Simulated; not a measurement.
Reactions of C3H6OSe (`OC1([SeH])CC1`).

Calculated with an electronic-structure code (gas phase, PBE0-D4/def2-TZVP geometries, no zero-point term in ΔE). CBS: MP2 limit from def2 TZ/QZ plus the TZ coupled-cluster correction, frozen cores. This one scheme is used for every species, atoms too. Open shells (•) are unrestricted, without spin–orbit coupling. Spin–orbit coupling would lower the free atoms: a little for C, O; clearly for Se. Bonds to Se are less sure, by a few kJ/mol each and by 10 to 20 or more in all where they break to atoms, as the def2 sets lack core-valence functions. Scalar relativity is left out up to krypton. Each species was taken in one conformer, which may not be the lowest.

(1) Order these by ΔE at CCSD(T)/CBS, lowest first. (An estimate is asked.)
A. `OC1([SeH])CC1` + PH₃ → `P[SeH]` + `OC1CC1`
B. `OC1([SeH])CC1` + H₂Se → `[SeH][SeH]` + `OC1CC1`
C. `OC1([SeH])CC1` → 3 C• + 6 H• + O• + Se•
D. `OC1([SeH])CC1` + `OPO` → `OP(O)[SeH]` + `OC1CC1`
E. `OC1([SeH])CC1` + H–F → `OC1(F)CC1` + H₂Se
F. `OC1([SeH])CC1` + `OP[SiH3]` → `OP[SiH2][SeH]` + `OC1CC1`

Largest T1 diagnostic: 0.013, for `OP[SiH3]`.

## Answers

(1) F (-23.3 kcal/mol), D (-14.3 kcal/mol), A (-11.3 kcal/mol), B (-7.2 kcal/mol), E (+5.8 kcal/mol), C (+995.3 kcal/mol).

Wall times of runs on species here (2 to 11 atoms): PBE0-D4/def2-TZVP relaxation (12 runs), 0.76 s to 1.7 min each; PBE0-D4/def2-TZVP vibrational analysis (10 runs), 1.2 s to 2.2 min each. They ran on 2 to 4 threads of various AMD EPYC, Arm Neoverse and Intel Xeon processors (where recorded). Some hosts were shared, and the program was a development build.
